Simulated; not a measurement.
Nudged elastic band run: C₄H₁₀Si

Input file:

```yaml
crystal:
  periodic: [false, false, false]
  atoms:
    - { symbol: C, position_ang: [-0.998685, -1.975364, -0.292279] }
    - { symbol: C, position_ang: [-0.291887, -0.817732, 0.396302] }
    - { symbol: C, position_ang: [1.230651, -0.6321, 0.151625] }
    - { symbol: Si, position_ang: [0.159714, 0.805937, -0.540697] }
    - { symbol: C, position_ang: [0.135297, 2.508691, 0.330812] }
    - { symbol: H, position_ang: [-2.095722, -1.859416, -0.253768] }
    - { symbol: H, position_ang: [-0.709008, -2.046489, -1.356486] }
    - { symbol: H, position_ang: [-0.739107, -2.941344, 0.184146] }
    - { symbol: H, position_ang: [-0.592805, -0.673613, 1.443899] }
    - { symbol: H, position_ang: [1.86202, -0.445523, 1.027796] }
    - { symbol: H, position_ang: [1.694531, -1.317444, -0.568016] }
    - { symbol: H, position_ang: [-0.073031, 0.801748, -2.032208] }
    - { symbol: H, position_ang: [-0.837669, 3.007812, 0.191904] }
    - { symbol: H, position_ang: [0.928548, 3.164076, -0.065066] }
    - { symbol: H, position_ang: [0.305253, 2.369861, 1.411237] }
magnetization:
  spin_polarized: true
basis:
  gaussian: { orbitals: "6-31G" }
hamiltonian:
  xc: pbe
  dispersion: d4
neb:
  order_check: false
  images: 5
  f_tol: 0.03
  max_iterations: 60
  final_atoms:
    - { symbol: C, position_ang: [-1.06810998, -0.86588524, -0.57917948] }
    - { symbol: C, position_ang: [-0.20746976, -1.48506666, 0.58162732] }
    - { symbol: C, position_ang: [1.19651999, -0.83714736, 0.29808724] }
    - { symbol: Si, position_ang: [0.28142629, 0.53122766, -0.74632583] }
    - { symbol: C, position_ang: [-0.10588755, 2.1545048, 0.20194986] }
    - { symbol: H, position_ang: [-2.10165817, -0.59083085, -0.31771174] }
    - { symbol: H, position_ang: [-1.09114811, -1.51649891, -1.47038147] }
    - { symbol: H, position_ang: [-0.20306152, -2.58994229, 0.60762417] }
    - { symbol: H, position_ang: [-0.59016987, -1.13755895, 1.55844834] }
    - { symbol: H, position_ang: [1.77837807, -0.54158543, 1.18480996] }
    - { symbol: H, position_ang: [1.82810022, -1.47904647, -0.34004059] }
    - { symbol: H, position_ang: [0.81456663, 0.86709341, -2.13428243] }
    - { symbol: H, position_ang: [-0.50461306, 1.92173367, 1.2032273] }
    - { symbol: H, position_ang: [-0.85490606, 2.755013, -0.3411037] }
    - { symbol: H, position_ang: [0.80613289, 2.76308963, 0.32245203] }
  initial_path:
    images:
      - { positions_ang: [[-0.998685, -1.975364, -0.292279], [-0.291887, -0.817732, 0.396302], [1.230651, -0.6321, 0.151625], [0.159714, 0.805937, -0.540697], [0.135297, 2.508691, 0.330812], [-2.095722, -1.859416, -0.253768], [-0.709008, -2.046489, -1.356486], [-0.739107, -2.941344, 0.184146], [-0.592805, -0.673613, 1.443899], [1.86202, -0.445523, 1.027796], [1.694531, -1.317444, -0.568016], [-0.073031, 0.801748, -2.032208], [-0.837669, 3.007812, 0.191904], [0.928548, 3.164076, -0.065066], [0.305253, 2.369861, 1.411237]] }
      - { positions_ang: [[-1.0337198, -1.88285312, -0.33883102], [-0.24998696, -0.88549265, 0.43301575], [1.21434183, -0.65365623, 0.12806721], [0.34779511, 0.79735781, -0.59225197], [0.10730038, 2.39844264, 0.33280284], [-2.02432699, -1.54249904, -0.43987105], [-0.68101678, -2.07261392, -1.33426181], [-0.74382629, -2.70351012, 0.38335868], [-0.60796823, -0.59536921, 1.4098513], [1.88229379, -0.48222287, 0.99865902], [1.6919282, -1.35679578, -0.55617109], [-0.0868496, 0.74125118, -1.99634959], [-0.90760916, 2.69845013, 0.3342182], [0.65471094, 3.15744321, -0.09963973], [0.41503356, 2.33116797, 1.36660426]] }
      - { positions_ang: [[-1.0687546, -1.79034223, -0.38538305], [-0.20808692, -0.95325331, 0.4697295], [1.19803265, -0.67521247, 0.10450942], [0.53587621, 0.78877863, -0.64380694], [0.07930376, 2.28819429, 0.33479367], [-1.95293197, -1.22558208, -0.6259741], [-0.65302555, -2.09873884, -1.31203761], [-0.74854559, -2.46567624, 0.58257135], [-0.62313146, -0.51712542, 1.3758036], [1.90256759, -0.51892275, 0.96952204], [1.68932541, -1.39614756, -0.54432617], [-0.1006682, 0.68075437, -1.96049118], [-0.97754932, 2.38908827, 0.47653239], [0.38087387, 3.15081042, -0.13421345], [0.52481413, 2.29247493, 1.32197152]] }
      - { positions_ang: [[-1.1037894, -1.69783135, -0.43193507], [-0.16618688, -1.02101396, 0.50644326], [1.18172348, -0.6967687, 0.08095163], [0.72395732, 0.78019944, -0.69536191], [0.05130713, 2.17794593, 0.33678451], [-1.88153696, -0.90866511, -0.81207715], [-0.62503433, -2.12486376, -1.28981342], [-0.75326488, -2.22784236, 0.78178403], [-0.63829469, -0.43888163, 1.3417559], [1.92284138, -0.55562262, 0.94038506], [1.68672261, -1.43549935, -0.53248126], [-0.1144868, 0.62025755, -1.92463277], [-1.04748948, 2.0797264, 0.61884659], [0.10703681, 3.14417763, -0.16878718], [0.63459469, 2.2537819, 1.27733878]] }
      - { positions_ang: [[-1.09189626, -1.42051598, -0.48101654], [-0.17994784, -1.17569819, 0.53150461], [1.18665565, -0.74356159, 0.15333017], [0.57644698, 0.69720885, -0.71234988], [-0.0010911, 2.17013222, 0.29183963], [-1.95491069, -0.80272036, -0.64728868], [-0.78040559, -1.92207548, -1.35000277], [-0.56986376, -2.34854234, 0.72373074], [-0.62225309, -0.67177407, 1.41398672], [1.87468694, -0.55094356, 1.02186002], [1.73384848, -1.45001505, -0.46833437], [0.19519767, 0.70253617, -1.99451599], [-0.86653067, 2.02706215, 0.81364016], [-0.21361081, 3.01445609, -0.22622602], [0.69177409, 2.42355115, 0.9590432]] }
      - { positions_ang: [[-1.08000312, -1.14320061, -0.53009801], [-0.1937088, -1.33038242, 0.55656596], [1.19158782, -0.79035448, 0.2257087], [0.42893664, 0.61421825, -0.72933785], [-0.05348932, 2.16231851, 0.24689474], [-2.02828443, -0.6967756, -0.48250021], [-0.93577685, -1.71928719, -1.41019212], [-0.38646264, -2.46924231, 0.66567746], [-0.60621148, -0.90466651, 1.48621753], [1.8265325, -0.5462645, 1.10333499], [1.78097435, -1.46453076, -0.40418748], [0.50488215, 0.78481479, -2.06439921], [-0.68557186, 1.97439791, 1.00843373], [-0.53425844, 2.88473454, -0.28366486], [0.74895349, 2.59332039, 0.64074762]] }
      - { positions_ang: [[-1.06810998, -0.86588524, -0.57917948], [-0.20746976, -1.48506666, 0.58162732], [1.19651999, -0.83714736, 0.29808724], [0.28142629, 0.53122766, -0.74632583], [-0.10588755, 2.1545048, 0.20194986], [-2.10165817, -0.59083085, -0.31771174], [-1.09114811, -1.51649891, -1.47038147], [-0.20306152, -2.58994229, 0.60762417], [-0.59016987, -1.13755895, 1.55844834], [1.77837807, -0.54158543, 1.18480996], [1.82810022, -1.47904647, -0.34004059], [0.81456663, 0.86709341, -2.13428243], [-0.50461306, 1.92173367, 1.2032273], [-0.85490606, 2.755013, -0.3411037], [0.80613289, 2.76308963, 0.32245203]] }
```

Run as:

```bash
$ dft run input.yaml --threads 2 --pin off --max-ram 3072MiB --backend cpu --events-out ev --progress --plain --runs-dir out
```

Output, in part (warnings, iteration lines, the closing report on the highest movable image, with atoms numbered from 0):

```
NEB end point (image 0): max|allowed force component| = 6.848e-3 eV/Å (the criterion of neb.relax_end_points is 1.000e-2)
NEB end point (image 6): max|allowed force component| = 1.793e-2 eV/Å (the criterion of neb.relax_end_points is 1.000e-2)
NEB iter   1: max|band force component| = 4.825e0 eV/Å  barrier→ = 5.4169 eV  barrier← = 5.9962 eV  Δτ_max = 0.2000 Å  (338 SCF iters)
NEB iter   2: max|band force component| = 2.714e0 eV/Å  barrier→ = 3.4405 eV  barrier← = 4.0198 eV  Δτ_max = 0.2000 Å  (168 SCF iters)
NEB iter   3: max|band force component| = 1.603e0 eV/Å  barrier→ = 2.5660 eV  barrier← = 3.1454 eV  Δτ_max = 0.2000 Å  (164 SCF iters)
NEB iter   4: max|band force component| = 1.394e0 eV/Å  barrier→ = 1.8503 eV  barrier← = 2.4296 eV  Δτ_max = 0.1990 Å  (226 SCF iters)
NEB iter   5: max|band force component| = 1.110e0 eV/Å  barrier→ = 1.4550 eV  barrier← = 2.0344 eV  Δτ_max = 0.1996 Å  (149 SCF iters)
NEB iter   6: max|band force component| = 7.249e-1 eV/Å  barrier→ = 1.2810 eV  barrier← = 1.8603 eV  Δτ_max = 0.2000 Å  (138 SCF iters)
NEB iter   7: max|band force component| = 1.128e0 eV/Å  barrier→ = 1.1298 eV  barrier← = 1.7092 eV  Δτ_max = 0.1007 Å  (133 SCF iters)
NEB iter   8: max|band force component| = 1.426e0 eV/Å  barrier→ = 1.1812 eV  barrier← = 1.7606 eV  CI = image 3  Δτ_max = 0.1999 Å  (128 SCF iters)
NEB iter   9: max|band force component| = 3.129e0 eV/Å  barrier→ = 1.7351 eV  barrier← = 2.3145 eV  CI = image 3  Δτ_max = 0.1907 Å  (130 SCF iters)
NEB iter  10: max|band force component| = 2.771e0 eV/Å  barrier→ = 1.8408 eV  barrier← = 2.4201 eV  CI = image 3  Δτ_max = 0.1991 Å  (136 SCF iters)
NEB iter  11: max|band force component| = 2.590e0 eV/Å  barrier→ = 1.8439 eV  barrier← = 2.4233 eV  CI = image 3  Δτ_max = 0.1995 Å  (137 SCF iters)
NEB iter  12: max|band force component| = 2.808e0 eV/Å  barrier→ = 2.1540 eV  barrier← = 2.7333 eV  CI = image 3  Δτ_max = 0.1975 Å  (148 SCF iters)
NEB iter  13: max|band force component| = 2.861e0 eV/Å  barrier→ = 2.6062 eV  barrier← = 3.1856 eV  CI = image 3  Δτ_max = 0.2000 Å  (150 SCF iters)
NEB iter  14: max|band force component| = 2.539e0 eV/Å  barrier→ = 2.7862 eV  barrier← = 3.3655 eV  CI = image 3  Δτ_max = 0.2000 Å  (147 SCF iters)
NEB iter  15: max|band force component| = 2.032e0 eV/Å  barrier→ = 2.9907 eV  barrier← = 3.5701 eV  CI = image 3  Δτ_max = 0.1969 Å  (142 SCF iters)
NEB iter  16: max|band force component| = 1.390e0 eV/Å  barrier→ = 3.0211 eV  barrier← = 3.6004 eV  CI = image 3  Δτ_max = 0.1990 Å  (141 SCF iters)
NEB iter  17: max|band force component| = 1.019e0 eV/Å  barrier→ = 3.0905 eV  barrier← = 3.6698 eV  CI = image 3  Δτ_max = 0.1995 Å  (152 SCF iters)
NEB iter  18: max|band force component| = 8.626e-1 eV/Å  barrier→ = 3.2111 eV  barrier← = 3.7905 eV  CI = image 3  Δτ_max = 0.1528 Å  (146 SCF iters)
NEB iter  19: max|band force component| = 4.533e-1 eV/Å  barrier→ = 3.1845 eV  barrier← = 3.7638 eV  CI = image 3  Δτ_max = 0.1971 Å  (243 SCF iters)
NEB iter  20: max|band force component| = 9.619e-1 eV/Å  barrier→ = 3.1081 eV  barrier← = 3.6875 eV  CI = image 3  Δτ_max = 0.1010 Å  (157 SCF iters)
NEB iter  21: max|band force component| = 4.733e-1 eV/Å  barrier→ = 3.1322 eV  barrier← = 3.7115 eV  CI = image 3  Δτ_max = 0.1005 Å  (171 SCF iters)
NEB iter  22: max|band force component| = 2.171e-1 eV/Å  barrier→ = 3.1375 eV  barrier← = 3.7169 eV  CI = image 3  Δτ_max = 0.1047 Å  (236 SCF iters)
NEB iter  23: max|band force component| = 1.814e-1 eV/Å  barrier→ = 3.1298 eV  barrier← = 3.7092 eV  CI = image 3  Δτ_max = 0.1974 Å  (165 SCF iters)
NEB iter  24: max|band force component| = 2.010e-1 eV/Å  barrier→ = 3.1278 eV  barrier← = 3.7071 eV  CI = image 3  Δτ_max = 0.0682 Å  (144 SCF iters)
NEB iter  25: max|band force component| = 6.835e-2 eV/Å  barrier→ = 3.1271 eV  barrier← = 3.7065 eV  CI = image 3  Δτ_max = 0.0127 Å  (135 SCF iters)
NEB iter  26: max|band force component| = 5.472e-2 eV/Å  barrier→ = 3.1270 eV  barrier← = 3.7063 eV  CI = image 3  Δτ_max = 0.0305 Å  (138 SCF iters)
NEB iter  27: max|band force component| = 2.540e-2 eV/Å  barrier→ = 3.1269 eV  barrier← = 3.7063 eV  CI = image 3  Δτ_max = 0.0000 Å  (351 SCF iters)
Total energy: -12172.83149845 eV, -447.3433065264 hartree
Atom 0 at    -1.314320    -0.938549    -0.036493 Å, force    -0.000545    -0.004877    -0.000929 eV/Å
Atom 1 at    -0.034198    -0.996758     0.680780 Å, force     0.000943    -0.001390    -0.001372 eV/Å
Atom 2 at     1.315596    -0.843121     0.126556 Å, force    -0.004634    -0.005238     0.004602 eV/Å
Atom 3 at     1.511195     1.132840    -0.463734 Å, force     0.002814     0.003170    -0.000859 eV/Å
Atom 4 at    -0.229637     1.877060    -0.026361 Å, force    -0.005666    -0.004447     0.000837 eV/Å
Atom 5 at    -2.245376    -0.832102     0.521094 Å, force     0.001034     0.001827     0.002026 eV/Å
Atom 6 at    -1.345348    -1.035385    -1.123984 Å, force     0.001577    -0.000593    -0.000290 eV/Å
Atom 7 at    -0.612082    -2.099497     0.457262 Å, force     0.001502     0.003135    -0.001157 eV/Å
Atom 8 at    -0.131172    -0.818244     1.760524 Å, force    -0.000130     0.001700    -0.000444 eV/Å
Atom 9 at     2.097329    -1.121625     0.842919 Å, force     0.000859     0.001145    -0.001354 eV/Å
Atom 10 at     1.482154    -1.343286    -0.841800 Å, force    -0.002072     0.000174    -0.001501 eV/Å
Atom 11 at     1.274995     0.942901    -2.001416 Å, force     0.001046    -0.000043     0.000154 eV/Å
Atom 12 at    -1.025048     1.137929    -0.338677 Å, force     0.002625     0.003245     0.001208 eV/Å
Atom 13 at    -0.400766     2.816537    -0.579815 Å, force     0.000990     0.001434    -0.000651 eV/Å
Atom 14 at    -0.365222     2.070400     1.052345 Å, force    -0.000344     0.000757    -0.000268 eV/Å
Dipole moment:    -0.654737    -0.719070     0.288712 e Å
```

The run converged. Neighbouring images differ by up to 2.9 eV, so the band resolves the path poorly. A vibrational analysis at the climbing image gives one clearly imaginary mode, 1244i cm⁻¹: a first-order saddle point. The orbitals stay closed-shell, which can raise the energy where a bond breaks towards radicals; this wasn't checked here. Limits of this set-up: no polarisation functions.

Final band (atoms are numbered from 1 in the order of the input):

```json
{"image": "0", "path coordinate (Å)": "0.00", "energy (eV)": "0.00", "C1–H8 (Å)": "1.11", "C1–Si4 (Å)": "3.02", "C2–H8 (Å)": "2.18"}
{"image": "1", "path coordinate (Å)": "1.71", "energy (eV)": "0.30", "C1–H8 (Å)": "1.11", "C1–Si4 (Å)": "3.01", "C2–H8 (Å)": "2.21"}
{"image": "2", "path coordinate (Å)": "3.41", "energy (eV)": "0.81", "C1–H8 (Å)": "1.11", "C1–Si4 (Å)": "3.39", "C2–H8 (Å)": "2.13"}
{"image": "3", "path coordinate (Å)": "5.12", "energy (eV)": "3.13", "C1–H8 (Å)": "1.44", "C1–Si4 (Å)": "3.53", "C2–H8 (Å)": "1.26"}
{"image": "4", "path coordinate (Å)": "6.92", "energy (eV)": "0.25", "C1–H8 (Å)": "2.17", "C1–Si4 (Å)": "2.05", "C2–H8 (Å)": "1.10"}
{"image": "5", "path coordinate (Å)": "8.72", "energy (eV)": "-0.53", "C1–H8 (Å)": "2.26", "C1–Si4 (Å)": "1.95", "C2–H8 (Å)": "1.11"}
{"image": "6", "path coordinate (Å)": "10.52", "energy (eV)": "-0.58", "C1–H8 (Å)": "2.26", "C1–Si4 (Å)": "1.95", "C2–H8 (Å)": "1.11"}
```

Time of the run: 5.6 min on 2 threads of AMD EPYC 7B13 (Zen 3), with other jobs on the host, peak memory 0.2 GiB.
